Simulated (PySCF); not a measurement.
## [Cm(H2O)4]3+: one run

[Cm(H2O)4]3+ (octet). PySCF 2.14.0, UKS PBE0, Cm Stuttgart RSC 1997 with ECP60, O def2-SVP, H def2-SVP; non-relativistic Hamiltonian with scalar-relativistic core potentials where named; density fitting; no spin-orbit coupling. Purpose: all atoms moved at random, sigma 0.03 A.

```python
mol = gto.M(atom='''
Cm     0.03781    -0.02301     0.00294
O      1.36435     1.36856     1.31246
H      2.21710     1.10396     1.81888
H      1.21971     2.34388     1.50384
O     -1.35280    -1.27184     1.37318
H     -1.25256    -1.44562     2.33290
H     -2.17784    -1.81204     1.07243
O      1.34484    -1.32889    -1.33347
H      1.24387    -2.27869    -1.45785
H      2.16787    -1.16046    -1.76781
O     -1.34725     1.27446    -1.38824
H     -2.17699     1.79701    -1.11674
H     -1.28812     1.43269    -2.35252''',
    basis={'Cm': 'Stuttgart RSC 1997', 'O': 'def2-SVP', 'H': 'def2-SVP'},
    ecp={'Cm': 'Stuttgart RSC 1997'},
    charge=3, spin=7)
mf = dft.UKS(mol, xc='PBE0')
mf.grids.atom_grid = (50, 194)  # f atoms: unpruned, at least (60, 302)
mf = mf.density_fit()  # fitting sets: Cm AutoAux, O def2-universal-JKFIT, H def2-universal-JKFIT
mf.conv_tol = 1e-08; mf.max_cycle = 55
mf.kernel(dm0)  # dm0: converged density of the relaxed state
mf.nuc_grad_method().kernel()
```

Run from Python with OMP_NUM_THREADS=4; the lines above give its settings. Where DIIS fails, smearing, a level shift and second-order steps follow.
It took 18 s on 4 threads of Intel(R) Xeon(R) Platinum 8259CL CPU @ 2.50GHz (Skylake/Cascade Lake), with other jobs on the host, from an already converged density.

(1) Where do the frontier levels lie, over both spins?

(2) What are the Mulliken charges and spins?

(3) What forces act on the atoms (eV/Å)?

(4) How does its energy compare with the relaxed octet of charge +3 in vacuum?

Open shells may have lower solutions than the one found.

## Answers

(1) HOMO -23.95 eV, LUMO -16.21 eV. 

(2) 
```csv
atom,charge (e),spin (e)
Cm1,1.651,7.031
O2,-0.348,-0.008
H3,0.353,0.000
H4,0.338,0.000
O5,-0.335,-0.008
H6,0.320,0.000
H7,0.356,0.000
O8,-0.260,-0.007
H9,0.299,0.000
H10,0.291,0.000
O11,-0.321,-0.008
H12,0.341,0.000
H13,0.314,0.000
```

(3) 
```
Cm  -0.39  0.63  0.08
O    1.17  0.24  0.91
H   -1.46  0.70 -0.81
H    0.34 -0.93 -0.07
O   -1.40 -0.98 -0.82
H   -0.18 -0.10  0.09
H    1.49  0.96  0.80
O   -1.12 -0.03  0.83
H   -0.27 -1.05 -0.16
H    1.74  0.65 -0.97
O   -1.17  0.64  0.69
H    1.19 -0.74 -0.40
H    0.06  0.00 -0.17
```
Forces carry noise of the integration grid, about 0.01 to 0.03 eV/Å.

(4) It lies 0.221 eV higher.
